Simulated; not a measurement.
Reaction (formal exchange of groups at a B–B bond): `BBBr` + `C#CC[SiH3]` → `BC([SiH3])C#C` + `BBr`

Program: an electronic-structure code. Geometries: PBE0-D4/def2-TZVP. ΔE: electronic, gas phase. CBS: MP2 limit from def2 TZ/QZ plus the TZ coupled-cluster correction, frozen cores. Functionals use def2-TZVPP. B3LYP here is the variant with VWN-RPA as its local correlation; programs differ in this. For Br outer-core shells are correlated without core-valence functions, which leaves a few kJ/mol of doubt a bond. Scalar relativity is left out up to krypton.

```
             level  ΔE (kcal/mol)  difference from CCSD(T)/CBS
           PBE0-D4           -5.2                          1.2
          B3LYP-D4           -5.2                          1.2
           ωB97X-V           -5.3                          1.1
              PBE0           -4.6                          1.8
             B3LYP           -4.1                          2.3
     HF/def2-TZVPP           -4.2                          2.2
    MP2/def2-TZVPP           -8.3                         -1.9
   CCSD/def2-TZVPP           -5.9                          0.5
SCS-MP2/def2-QZVPP           -7.3                         -0.9
    CCSD/CBS(def2)           -5.7                          0.7
       CCSD(T)/CBS           -6.4                            0
```

Largest T1 diagnostic among the species: 0.013.

The D4 term adds −1.1 kcal/mol with B3LYP and −0.6 kcal/mol with PBE0; it sums over pairs of atoms, weighted by their polarisabilities, and B3LYP, whose exchange is more repulsive, gets the larger term. In def2-TZVPP, CCSD(T) changes the Hartree–Fock value by −2.4 kcal/mol (the triples alone add −0.6 kcal/mol) and MP2 changes it by −4.1 kcal/mol.

CCSD(T)/CBS has its own doubt, a few kJ/mol and more with outer-core shells, so smaller differences from it don't rank the levels.

Wall-clock times of runs on species here (4 to 12 atoms): PBE0-D4/def2-TZVPP single point (4 runs), 1.1 to 2.4 s each on 2 to 4 threads; wB97X-V/def2-TZVPP single point (4 runs), 2.5 to 6 s each on 2 to 4 threads; CCSD(T)/def2-TZVPP single point (4 runs), 4.1 to 52 s each on 2 to 4 threads; PBE0-D4/def2-TZVP vibrational analysis (3 runs), 18 s to 1.9 min each on 2 threads. They ran on various AMD EPYC and Arm Neoverse processors (where recorded). Some hosts were shared, and the program was a development build.
